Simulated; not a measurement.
Program: an electronic-structure code. Geometries: PBE0-D4/def2-TZVP. ΔE: electronic, gas phase. CBS: MP2 limit from def2 TZ/QZ plus the TZ coupled-cluster correction, frozen cores. Functionals use def2-TZVPP. Scalar relativity is left out up to krypton. Each species was taken in one conformer, which may not be the lowest.

`[NH2][Zn][AlH][F]` + `[SiH3]S` → `[F][AlH][S][SiH3]` + `[NH2][ZnH]`  (cleavage of the Al–Zn bond)

`[NH2][Zn][AlH][F]`:

```xyz
7

N    -0.314   -2.158    0.091
Zn   -0.040   -0.358    0.046
Al    0.234    2.080    0.010
F    -0.068    2.834   -1.437
H    -0.001   -2.751    0.844
H    -0.487   -2.715   -0.730
H     0.675    3.068    1.175
```

`[SiH3]S`:

```xyz
6

Si   -0.367   -0.052    0.376
S     1.528    0.473   -0.462
H    -1.475    0.702   -0.262
H    -0.263    0.315    1.808
H    -0.639   -1.506    0.244
H     1.216    0.068   -1.705
```

`[F][AlH][S][SiH3]`:

```xyz
8

F    -3.200    1.154   -0.008
Al   -1.579    0.908   -0.140
S    -0.875   -1.026    0.537
Si    1.220   -0.804    0.149
H    -0.679    2.050   -0.727
H     1.645   -1.854   -0.807
H     1.963   -0.965    1.422
H     1.504    0.536   -0.425
```

`[NH2][ZnH]`:

Cartesian coordinates in Å:
```
N 0.042 0.788 -0.273
Zn -0.172 -0.847 0.488
H -0.412 0.999 -1.150
H 0.947 1.234 -0.263
H -0.405 -2.174 1.198
```

CCSD(T)/CBS gives -0.91 eV.

(1) Another level gave -0.86 eV. Which?
A. MP2/def2-TZVPP
B. PBE/def2-TZVPP
C. HF/def2-TZVPP
D. r2SCANh-D4/def2-TZVPP

Largest T1 diagnostic among the species: 0.016.

Answers

(1) C. HF/def2-TZVPP -0.86, PBE -0.78, r2SCANh-D4 -0.95, MP2/def2-TZVPP -1.02 eV.

The D4 term adds −0.07 eV with B3LYP and −0.04 eV with PBE0; it sums over pairs of atoms, weighted by their polarisabilities, and B3LYP, whose exchange is more repulsive, gets the larger term. From PBE to PBE0 (25 % exact exchange), in def2-TZVPP and without D4, ΔE moves by −0.05 eV. In def2-TZVPP, CCSD(T) changes the Hartree–Fock value by −0.06 eV (the triples alone add −0.02 eV) and MP2 by −0.16 eV.

B3LYP here is the variant with VWN-RPA as its local correlation; programs differ in this.

Wall times of runs on species here (5 to 8 atoms): PBE0-D4/def2-TZVPP single point (4 runs), 1.3 to 5.5 s each; r2SCANh-D4/def2-TZVPP single point (4 runs), 2.3 to 9 s each; CCSD(T)/def2-TZVPP single point (2 runs), 8 to 82 s each; PBE0-D4/def2-TZVP relaxation (4 runs), 7.5 s to 1.7 min each; PBE0-D4/def2-TZVP vibrational analysis (4 runs), 24 s to 2.5 min each. They ran on 2 threads of Arm Neoverse V1 (where recorded). Some hosts were shared, so the times are rough. The program was a development build.
